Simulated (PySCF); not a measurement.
C5H5Tl, charge +1, doublet, at the geometry of the source list (a state made from the parent by changing its charge; the spin is typed, not shown lowest) (core potentials on Tl). Base run: DF-B3LYP/def2-SV(P) (PySCF).

PySCF was given this input:
```python
from pyscf import gto, scf, dft

mol = gto.M(
    atom='''
Tl    1.537400    0.154700   -1.582600
C     0.382000   -1.045200    0.475400
C    -0.632600   -0.904500   -0.495700
C    -0.914500    0.472100   -0.636200
C    -0.074700    1.181700    0.249000
C     0.726300    0.243600    0.936600
H     0.710500   -1.974100    0.908300
H    -1.205500   -1.708200   -0.926300
H    -1.737800    0.889900   -1.189400
H    -0.152100    2.229600    0.481900
H     1.361100    0.460300    1.779000
''',
    basis='def2-sv(p)',
    ecp={'Tl': 'def2-sv(p)'},
    charge=1,
    spin=1,
    verbose=4,
)

mf = dft.UKS(mol)
mf.xc = 'b3lyp'
mf = mf.density_fit(auxbasis='def2-universal-jkfit')
mf.kernel()
```

Each row names what was changed in the base input (with any setting that the change needs).

| change | basis functions | E (Eh) | HOMO (eV) | outcome |
|---|---|---|---|---|
| base | 106 | -365.67499 | -11.83 | converged |
| basis = x2c-SVPall; relativity = none (without ecp={'Tl': 'def2-sv(p)'}; without mf = mf.density_fit(auxbasis='def2-universal-jkfit')) | 157 | -16520.61476 | -9.00 | converged |
| basis = jorge-DZP-DKH; relativity = none (without ecp={'Tl': 'def2-sv(p)'}; without mf = mf.density_fit(auxbasis='def2-universal-jkfit')) | 163 | -18596.52609 | -9.35 | converged |
| basis = ANO-RCC-VDZP; relativity = spin-free X2C (without ecp={'Tl': 'def2-sv(p)'}; without mf = mf.density_fit(auxbasis='def2-universal-jkfit')) | - | - | - | cut at the time limit |
| basis = jorge-DZP-DKH; relativity = spin-free X2C (without ecp={'Tl': 'def2-sv(p)'}; without mf = mf.density_fit(auxbasis='def2-universal-jkfit')) | 163 | -20415.44879 | -11.69 | converged |
| basis = jorge-DZP-DKH; relativity = spin-free X2C; nucleus = Gaussian (with nucmod='G'; without ecp={'Tl': 'def2-sv(p)'}; without mf = mf.density_fit(auxbasis='def2-universal-jkfit')) | 163 | -20412.09044 | -11.69 | converged |
| basis = x2c-SVPall; relativity = spin-free X2C; nucleus = Gaussian (with nucmod='G'; without ecp={'Tl': 'def2-sv(p)'}; without mf = mf.density_fit(auxbasis='def2-universal-jkfit')) | 157 | -20441.77793 | -11.81 | converged |
| basis = x2c-SVPall; relativity = spin-free X2C (without ecp={'Tl': 'def2-sv(p)'}; without mf = mf.density_fit(auxbasis='def2-universal-jkfit')) | 157 | -20445.60849 | -11.81 | converged |
| basis = ANO-RCC-VDZP; relativity = none (without ecp={'Tl': 'def2-sv(p)'}; without mf = mf.density_fit(auxbasis='def2-universal-jkfit')) | - | - | - | cut at the time limit |

Total energies compare only within one method and basis.

Open shells are given as the SCF converged; they aren't shown to be the lowest states, and a large step between rows can be another state.

Basis sets contracted for a relativistic Hamiltonian are a mismatch without it, so the rows without relativity aren't non-relativistic limits. No row has spin-orbit coupling; sets with core potentials leave out the core electrons.
